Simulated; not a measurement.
The rhenium ion Re+, 74 electrons, occupied as [Xe] 4f14 5d5 6s1 (the NIST ground configuration).

All-electron calculation, non-relativistic Kohn-Sham, exchange-only PBE, spin-polarised, spherical densities, point nucleus; open shells are filled with parallel spins first (spin-orbit coupling, left out, can overturn this in heavy ions); relativity is left out, which matters for an element this heavy. Program: a radial shooting solver on a logarithmic mesh with Libxc functionals.

Energy parts (Ry):
part                   energy
total             -31567.0596
kinetic            31567.0596
electron-nucleus  -75149.0551
Hartree            12632.9971
exchange            -618.0611

Orbitals (lengths in bohr, moments of r in powers of bohr; r(90%) holds 90 % of the orbital's charge):
[
 {"orbital": "1s up", "occ.": "1", "eigenvalue (Ry)": "-4819.434", "r(90%)": "0.0359"},
 {"orbital": "1s down", "occ.": "1", "eigenvalue (Ry)": "-4819.433", "r(90%)": "0.0359"},
 {"orbital": "2s up", "occ.": "1", "eigenvalue (Ry)": "-795.0875", "r(90%)": "0.131"},
 {"orbital": "2s down", "occ.": "1", "eigenvalue (Ry)": "-795.0665", "r(90%)": "0.131"},
 {"orbital": "2p up", "occ.": "3", "eigenvalue (Ry)": "-762.6241", "r(90%)": "0.116"},
 {"orbital": "2p down", "occ.": "3", "eigenvalue (Ry)": "-762.6084", "r(90%)": "0.116"},
 {"orbital": "3s up", "occ.": "1", "eigenvalue (Ry)": "-182.8224", "r(90%)": "0.315"},
 {"orbital": "3s down", "occ.": "1", "eigenvalue (Ry)": "-182.8157", "r(90%)": "0.315"},
 {"orbital": "3p up", "occ.": "3", "eigenvalue (Ry)": "-167.7238", "r(90%)": "0.307"},
 {"orbital": "3p down", "occ.": "3", "eigenvalue (Ry)": "-167.7167", "r(90%)": "0.307"},
 {"orbital": "3d up", "occ.": "5", "eigenvalue (Ry)": "-139.5752", "r(90%)": "0.280"},
 {"orbital": "3d down", "occ.": "5", "eigenvalue (Ry)": "-139.5620", "r(90%)": "0.280"},
 {"orbital": "4s up", "occ.": "1", "eigenvalue (Ry)": "-37.39694", "r(90%)": "0.689"},
 {"orbital": "4s down", "occ.": "1", "eigenvalue (Ry)": "-37.38074", "r(90%)": "0.689"},
 {"orbital": "4p up", "occ.": "3", "eigenvalue (Ry)": "-31.04799", "r(90%)": "0.707"},
 {"orbital": "4p down", "occ.": "3", "eigenvalue (Ry)": "-31.03067", "r(90%)": "0.707"},
 {"orbital": "4d up", "occ.": "5", "eigenvalue (Ry)": "-19.45890", "r(90%)": "0.751"},
 {"orbital": "4d down", "occ.": "5", "eigenvalue (Ry)": "-19.43733", "r(90%)": "0.751"},
 {"orbital": "5s up", "occ.": "1", "eigenvalue (Ry)": "-5.64563", "r(90%)": "1.64"},
 {"orbital": "5s down", "occ.": "1", "eigenvalue (Ry)": "-5.42233", "r(90%)": "1.62"},
 {"orbital": "4f up", "occ.": "7", "eigenvalue (Ry)": "-4.25576", "r(90%)": "0.926"},
 {"orbital": "4f down", "occ.": "7", "eigenvalue (Ry)": "-4.21727", "r(90%)": "0.916"},
 {"orbital": "5p up", "occ.": "3", "eigenvalue (Ry)": "-3.78720", "r(90%)": "1.84"},
 {"orbital": "5p down", "occ.": "3", "eigenvalue (Ry)": "-3.53168", "r(90%)": "1.82"},
 {"orbital": "5d up", "occ.": "5", "eigenvalue (Ry)": "-1.06035", "r(90%)": "2.82"},
 {"orbital": "6s up", "occ.": "1", "eigenvalue (Ry)": "-0.83938", "r(90%)": "4.57"},
 {"orbital": "5d down", "occ.": "0", "eigenvalue (Ry)": "-0.75110", "r(90%)": "2.88"}
]

The highest occupied level is 6s up at -11.420 eV. The electron density at the nucleus is 3.022e+05 e/bohr^3. Spin moment in Bohr magnetons: 6. Virial ratio -V/T = 2.00000. The density falls to 0.001 e/bohr^3 at r = 4.30 bohr.

Timing: the run behind this took 0.59 s of wall time on one thread (processor not recorded).
